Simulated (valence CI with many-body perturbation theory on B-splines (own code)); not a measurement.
**Basis-set convergence for Mc CII**

Calculated by valence CI with perturbative core correlation (CI+MBPT): four valence electrons over a frozen Dirac-Fock core [Ne], a basis of 9 s, 9 p, 8 d, 6 f, 3 g, 1 h functions for each j, with the one-electron correlation potential Σ1, the two-electron term Σ2, the three-electron term Σ3, Breit, model QED; selected CI, second order for the rest, scaled by the run's own slope (own B-spline code, finite nucleus).

No measured spectrum was set against this ion. As an estimate, large intervals hold to a few tenths of a per cent, small ones and those within an open d or f shell to about a per cent. The start configuration was taken from a lighter ion of the sequence.

The reference run has the lowest level (3s^2 3p1/2^2) J=0 and an ionisation energy of 20866.1 eV. Its largest variational space holds 20000 state functions.

Levels are named by their leading jj configuration (3d3/2^4 stands for four electrons in 3d with j = 3/2), which in mixed levels can hold well under half, so a name can repeat and another be missing.

Changed runs:
A. basis 6 s, 6 p, 5 d, 3 f, 1 g
B. basis 5 s, 5 p, 4 d, 2 f

Excitation energies of the reference run in eV, and shifts in cm⁻¹:

| Level | Reference | A | B |
| --- | --- | --- | --- |
| (3s^2 3p1/2 3p3/2) J=1 | 3484.7 | +123 | -203 |
| (3s^2 3p1/2 3p3/2) J=2 | 3497.4 | +276 | +256 |
| (3s 3p1/2^2 3p3/2) J=2 | 3818.2 | +134 | -221 |
| (3s 3p1/2^2 3p3/2) J=1 | 3856.8 | +183 | +32 |
| (3s^2 3p1/2 3d3/2) J=2 | 3869.8 | +364 | +396 |
| (3s^2 3p1/2 3d3/2) J=1 | 3966.8 | +584 | +1443 |
| (3s 3p1/2^2 3d3/2) J=1 | 4213.7 | +243 | +56 |
| (3s 3p1/2^2 3d3/2) J=2 | 4228.3 | +380 | +556 |
| (3s^2 3p1/2 3d5/2) J=2 | 4521.3 | +408 | +619 |
| (3s^2 3p1/2 3d5/2) J=3 | 4526.7 | +579 | +1132 |
| (3s 3p1/2^2 3d5/2) J=3 | 4856.1 | +399 | +426 |
| (3s 3p1/2^2 3d5/2) J=2 | 4884.4 | +570 | +1160 |
| Ionisation energy (eV) | 20866.1 | -0.0046 | -0.12 |

Cost: 3 timed runs behind this needed 8.9 to 26 s of wall time each, on one thread of Arm Neoverse V2. The hosts were shared with other jobs.
